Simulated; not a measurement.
Reactions of CH10N2Si2 (`C[SiH](N)[SiH2]N`).

Isolated molecules relaxed with PBE0-D4/def2-TZVP; ΔE leaves out vibrations. CCSD(T)/CBS adds triple-zeta CCSD(T) − MP2 to the extrapolated MP2 energy (def2 sets, frozen cores). This one scheme is used for every species. Triplets are unrestricted, without spin–orbit coupling. Each species was taken in one conformer, which may not be the lowest.

```csv
reaction,CCSD(T)/CBS(def2) (eV)
`C[SiH](N)[SiH2]N` → `N[SiH2]N` + `C[SiH]`,?
`C[SiH](N)[SiH2]N` + `SSS` → `N[SiH2]SS` + `C[SiH](N)S`,?
`C[SiH](N)[SiH2]N` → `CN[SiH](N)[SiH3]`,0.66
`C[SiH](N)[SiH2]N` + H–F → `N[SiH2]F` + `C[SiH2]N`,-1.71
`C[SiH](N)[SiH2]N` + `[AlH2][SH]` → `N[SiH2][S][AlH2]` + `C[SiH2]N`,-0.89
`C[SiH](N)[SiH2]N` + silanol → `C[SiH](N)O[SiH3]` + `N[SiH3]`,-1.49
`C[SiH](N)[SiH2]N` → `CN[SiH2][SiH2]N`,0.89
`C[SiH](N)[SiH2]N` → `C[SiH2]N` + `N[SiH]`,1.50
`C[SiH](N)[SiH2]N` → `[CH2]` (triplet) + `N[SiH2][SiH2]N`,?
`C[SiH](N)[SiH2]N` + H–F → `C[SiH](F)[SiH2]N` + NH₃,-0.87
```

**Question.** Fill in the missing values. (Best estimate.)

**Answer.** Computed: `C[SiH](N)[SiH2]N` → `N[SiH2]N` + `C[SiH]`: +2.15 eV; `C[SiH](N)[SiH2]N` + `SSS` → `N[SiH2]SS` + `C[SiH](N)S`: -1.85 eV; `C[SiH](N)[SiH2]N` → `[CH2]` (triplet) + `N[SiH2][SiH2]N`: +4.98 eV.

Largest T1 diagnostic: 0.015, for `N[SiH]`.

Wall-clock times of runs on species here (2 to 15 atoms): PBE0-D4/def2-TZVP relaxation (21 runs), 0.76 s to 3.4 min each on 2 to 4 threads, plus one NVIDIA H100 GPU for 4 of the runs; PBE0-D4/def2-TZVP vibrational analysis (16 runs), 1.2 s to 3.6 min each on 2 to 4 threads. They ran on various AMD EPYC, Arm Neoverse and Intel Xeon processors (where recorded). Some hosts and some GPUs were shared, and the program was a development build.
